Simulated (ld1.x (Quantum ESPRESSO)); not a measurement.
What one change does to a pseudopotential (polonium, TM)

ld1.x (Quantum ESPRESSO) 7.5 input, shortened:

```
&input
   title='Po', zed=84., rel=1, dft='PBESOL', iswitch=3,
   config='[Xe] 4f14 5d10 6s2 6p4 6d-2'
 /
 &inputp
   pseudotype=2, tm=.true., lloc=0,
   nlcc=.false.
 /
3
6P  2  1   4.00   0.00  1.90  1.90  0.0
6D  3  2  -2.00   0.10  1.80  1.80  0.0
6S  1  0   2.00   0.00  1.45  1.45  0.0
 &test
   configts(1)='6s2 6p4'
 /
```

Change: reference 6s1 6p5.

Cutoffs: the cutoffs (Ry, on a coarse ladder) from which the occupation-weighted sum of valence levels, in a spherical-Bessel basis at the reference potential, stays within 10 and 1 mRy of its value at 400 Ry; they do not see the model core or the augmentation charge, which bear on the density cutoff. Errors are all-electron minus pseudo energies relative to the spin-unpolarised reference configuration.

Question: What does the change do?

Answer: The potential gets softer (60 Ry and 160 Ry → 50 Ry and 120 Ry); both files keep a bound ghost (d).

```tsv
quantity	base	changed
cutoff, loose	60 Ry	50 Ry
cutoff, tight	160 Ry	120 Ry
loose cutoff by channel (10 mRy a level)	p 18 Ry, s 40 Ry	p 15 Ry, s 40 Ry
bound ghosts	d	d
largest error over its own tests, meV	+75	+37
s: phases at 2.04 bohr within 0.05 rad from the reference energy up to (Ry; the scan ends near 5)	0.6	0.6
p: phases at 2.04 bohr within 0.05 rad from the reference energy up to (Ry; the scan ends near 5)	to the end of the scan	to the end of the scan
d: phases at 2.04 bohr within 0.05 rad from the reference energy up to (Ry; the scan ends near 5)	1.8	1.7
```

 A true bound ghost makes a file unfit for plane-wave use even where its test errors are small: the radial tests pick states by their node count and pass the ghost by.

The phases are scanned on a grid, which can step over a narrow ghost, so a range of agreement may be shorter than given.

Of two timed runs behind this, the shorter needed 2.7 s of wall time and the longer 4.7 s, on one thread (processor not recorded).
